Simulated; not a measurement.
Ru(C5H4Me)(CO)2(CN) (C₉H₇NO₂Ru), relaxed as a singlet with RKS r2SCAN-D4/def2-SVP, starting from the GFN2-xTB geometry. Force threshold 0.03 eV/Å.

In the def2 sets Ru takes a core potential; there is no spin–orbit coupling. The relaxation made no stability test and no search for a lower SCF solution.

Start:

```tsv
atom	x (Å)	y (Å)	z (Å)
Ru1	0.850	0.014	0.621
C2	-0.985	0.136	-0.659
C3	-2.365	0.682	-0.431
C4	0.080	0.808	-1.334
C5	1.111	-0.125	-1.601
C6	0.685	-1.396	-1.106
C7	-0.611	-1.237	-0.556
H8	-2.834	0.206	0.428
H9	-2.983	0.488	-1.311
H10	-2.339	1.757	-0.262
H11	0.037	1.824	-1.707
H12	1.974	0.047	-2.229
H13	1.171	-2.342	-1.308
H14	-1.261	-2.038	-0.227
C15	1.056	1.666	1.435
O16	1.172	2.713	1.885
C17	2.478	-0.572	1.295
O18	3.493	-0.948	1.667
C19	-0.043	-0.625	2.279
N20	-0.686	-1.056	3.122
```

Q: Estimate the energy that the relaxation releases and the steps that it takes.

A: 23.9 kJ/mol, in 5 steps; 43 s on 4 threads of Arm Neoverse V2 on a shared host. No frequencies were taken in this run, so the end may be a saddle point.

Q: Does the start keep its bonding?

A: By distances, no bond broke or formed. The bond that changes most is Ru1–C6, from 2.24 to 2.28 Å (atoms count from 1).

Q: Predict the relaxed structure.

A: 
```xyz
20

Ru    0.8188    0.0077    0.5792
C    -1.0125    0.1140   -0.7564
C    -2.3343    0.6936   -0.3683
C     0.0799    0.7887   -1.4082
C     1.1245   -0.1481   -1.6651
C     0.6808   -1.4301   -1.1819
C    -0.6194   -1.2663   -0.6340
H    -2.7158    0.2150    0.5454
H    -3.0748    0.5404   -1.1716
H    -2.2560    1.7744   -0.1831
H     0.1019    1.8504   -1.6587
H     2.0709    0.0602   -2.1628
H     1.2435   -2.3625   -1.2259
H    -1.2108   -2.0449   -0.1517
C     0.9982    1.6783    1.3789
O     1.0891    2.7327    1.8338
C     2.4568   -0.5608    1.2767
O     3.4746   -0.9307    1.6679
C    -0.1334   -0.6481    2.2018
N    -0.7820   -1.0637    3.0839
```
Bond lengths: 8 × C–Ru 1.86 to 2.28 Å; 6 × C–C 1.42 to 1.49 Å; 2 × C–O 1.15 Å; 1 × C–N 1.17 Å; 7 × C–H 1.09 to 1.10 Å.
